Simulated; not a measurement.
The numbers below are computed, except where a source is named.
All-electron atom: Sg in [Rn] 5f14 6d4 7s2. Level of theory: scalar-relativistic Kohn-Sham, BLYP, spin-unpolarised, spherical densities, finite nucleus; Fermi nuclear charge, rms radius 5.97 fm (estimated from 0.836 A^(1/3) + 0.57 fm) (a radial shooting solver on a logarithmic mesh with Libxc functionals).

Unscreened Slater integrals over Kohn-Sham orbitals (hartree).

\begin{tabular}{lr}
integral & value \\ \hline
F0(6d,6d) & 0.38560 \\
F2(6d,6d) & 0.19519 \\
F4(6d,6d) & 0.12699 \\
F0(6d,7s) & 0.33040 \\
G2(6d,7s) & 0.13022 \\
F0(6d,5f) & 0.50120 \\
F2(6d,5f) & 0.13406 \\
F4(6d,5f) & 0.064841 \\
G1(6d,5f) & 0.053274 \\
G3(6d,5f) & 0.043694 \\
G5(6d,5f) & 0.034020 \\
F0(6d,6p) & 0.47006 \\
F2(6d,6p) & 0.20956 \\
G1(6d,6p) & 0.22273 \\
G3(6d,6p) & 0.13851 \\
F0(7s,7s) & 0.30050 \\
F0(7s,5f) & 0.38661 \\
G3(7s,5f) & 0.015754 \\
F0(7s,6p) & 0.37136 \\
G1(7s,6p) & 0.038668 \\
F0(5f,5f) & 1.0507 \\
F2(5f,5f) & 0.52843 \\
F4(5f,5f) & 0.34878 \\
F6(5f,5f) & 0.25770 \\
F0(5f,6p) & 0.76535 \\
F2(5f,6p) & 0.31546 \\
G2(5f,6p) & 0.17359 \\
G4(5f,6p) & 0.13317 \\
F0(6p,6p) & 0.65644 \\
F2(6p,6p) & 0.35869 \\
\end{tabular}

Derived for the open shells (J is the average intra-shell exchange parameter used in DFT+U). 6d: Racah B = F2/49 - 5 F4/441 = 0.002544 hartree, C = 35 F4/441 = 0.01008 hartree, C/B = 3.96, F4/F2 = 0.651, J = (F2 + F4)/14 = 0.02301 hartree.

Time and hardware: the calculation behind this took 0.18 s of wall time on one thread of Arm Neoverse V2. The host was shared with other jobs.
